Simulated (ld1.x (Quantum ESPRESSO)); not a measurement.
PBE TM dataset for caesium, fully relativistic all-electron reference.

Input for ld1.x (Quantum ESPRESSO) 7.5:

```
&input
   title='Cs', zed=55., rel=2, dft='PBE', iswitch=3,
   config='[Xe] 5d0 6s1 6p0', rel_dist='average',
   nld=5, rlderiv=4.35, eminld=-4.0, emaxld=5.0, deld=0.02
 /
 &inputp
   pseudotype=2, tm=.true., lloc=0,
   nlcc=.true.,
   file_pseudopw='Cs.UPF', file_wfcaegen='ae.wfc', file_wfcncgen='nc.wfc', file_beta='beta', file_chi='chi'
 /
3
5P  2  1   6.00   0.00  2.85  2.85  0.0
5D  3  2   0.00   0.00  4.00  4.00  0.0
5S  1  0   2.00   0.00  2.50  2.50  0.0
 &test
   configts(1)='5s2 5p6 5d0 6s1 6p0'
 /
```

Command:

```bash
ld1.x < Cs.in > Cs.out
```

Resulting log (shortened: banner, matrices, multipoles, cross overlaps and the repeated all-electron block are left out):

```
[... start of the log left out ...]
     Wfc 5P LC norm =  0.99989652 SC norm =  0.00010340 missing  0.00000008

     Wfc 5D LC norm =  0.99998484 SC norm =  0.00001491 missing  0.00000025

     Wfc 5D LC norm =  0.99998608 SC norm =  0.00001196 missing  0.00000196

      Wfc   5P  rcut= 2.837  Using Troullier-Martins method

      Wfc   5P  rcut= 2.837  Using Troullier-Martins method

      Wfc   5D  rcut= 4.026  Using Troullier-Martins method

      Wfc   5D  rcut= 4.026  Using Troullier-Martins method

     ------------------- End of pseudopotential generation -------------------

     Computing logarithmic derivative in   4.36639

       Warning: n=2, l=1 expected 0 nodes, found 1
       Setting wfc to zero for this iteration
       (This warning will only be printed once per wavefunction)

       Warning: n=1, l=0 expected 0 nodes, found 1
       Setting wfc to zero for this iteration
       (This warning will only be printed once per wavefunction)

       Warning: n=2, l=0 expected 1 nodes, found 0
       Setting wfc to zero for this iteration
       (This warning will only be printed once per wavefunction)

 %%%%%%%%%%%%%%%%%%%%%%%%%%%%%%%%%%%%%%%%%%%%%%%%%%%%%%%%%%%%%%%%%%%%%%%%%%%%%%
     Error in routine run_pseudo (1):
     Errors in PS-KS equation
 %%%%%%%%%%%%%%%%%%%%%%%%%%%%%%%%%%%%%%%%%%%%%%%%%%%%%%%%%%%%%%%%%%%%%%%%%%%%%%

     stopping ...
```

The run stopped because the pseudo-atom solver did not find the valence states with the expected number of nodes, which is the usual sign of a ghost state.

The run took about 0.49 s on one core of a shared server CPU.
